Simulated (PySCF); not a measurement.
Values are calculated unless marked as measured or tabulated.
## Si3GeH11N2

The system: Si3GeH11N2, a small molecule (built as: Ge site whose three back bonds go to SiH3, NHSiH3, NHSiH3); neutral, doublet. The structure, one conformer, was relaxed in the gas phase by PBE0-D3(BJ)/def2-SVP. No frequency run checks that it is a minimum.

SMILES: [SiH3][NH][Ge]([SiH3])[NH][SiH3]

```xyz
17

Ge    1.152    0.642    0.343
Si   -0.308    1.455    2.099
N     1.559   -1.138    0.627
Si    0.803   -2.484   -0.184
N     0.174    0.507   -1.226
Si   -1.267    1.360   -1.699
H    -0.597    2.908    1.906
H    -1.591    0.689    2.180
H     0.450    1.276    3.375
H     2.308   -1.344    1.280
H     1.346   -3.732    0.436
H    -0.683   -2.464   -0.033
H     1.104   -2.539   -1.652
H     0.675    0.028   -1.974
H    -2.191    0.454   -2.450
H    -1.011    2.557   -2.563
H    -1.934    1.826   -0.445
```
(Å; atoms numbered from 1)

EPR values by unrestricted B3LYP, IGLO-III on N Si, def2-TZVP-core on Ge, pcH-1 on H (-core: s and p functions uncontracted, three tight s functions added).

Predict g and the largest hyperfine couplings. Where does the spin sit?

g = 1.9986, 2.0023, 2.0082. The spin sits on Ge1 (64 %, bonded to 2 N + 1 Si) by Mulliken populations.
```json
{"atom": "Ge1", "isotope": "73Ge", "isotropic (MHz)": "-223.2", "dipolar, principal values (MHz)": "-47.0, 22.5, 24.5"}
{"atom": "Si2", "isotope": "29Si", "isotropic (MHz)": "-191.3", "dipolar, principal values (MHz)": "-41.4, 19.3, 22.1"}
{"atom": "H8", "isotope": "1H", "isotropic (MHz)": "57.0", "dipolar, principal values (MHz)": "-3.3, 0.1, 3.2"}
{"atom": "N3", "isotope": "14N", "isotropic (MHz)": "20.4", "dipolar, principal values (MHz)": "-5.7, -5.5, 11.2"}
{"atom": "H15", "isotope": "1H", "isotropic (MHz)": "15.5", "dipolar, principal values (MHz)": "-0.9, -0.8, 1.7"}
{"atom": "N5", "isotope": "14N", "isotropic (MHz)": "4.6", "dipolar, principal values (MHz)": "-5.2, -5.1, 10.4"}
```

How do the isotropic couplings move with BHandHLYP?

Ge1 -223.2 to -240.9 MHz, Si2 -191.3 to -189.7 MHz, H8 57.0 to 57.8 MHz, N3 20.4 to 21.4 MHz.

Hyperfine couplings lack scalar relativity, which matters from Cu on.

Run times: of two timed runs behind this (inputs of 17 atoms), the shorter took 6.2 min of wall time and the longer 6.6 min, on one thread of Arm Neoverse V1. The hosts were shared, so the times are rough.
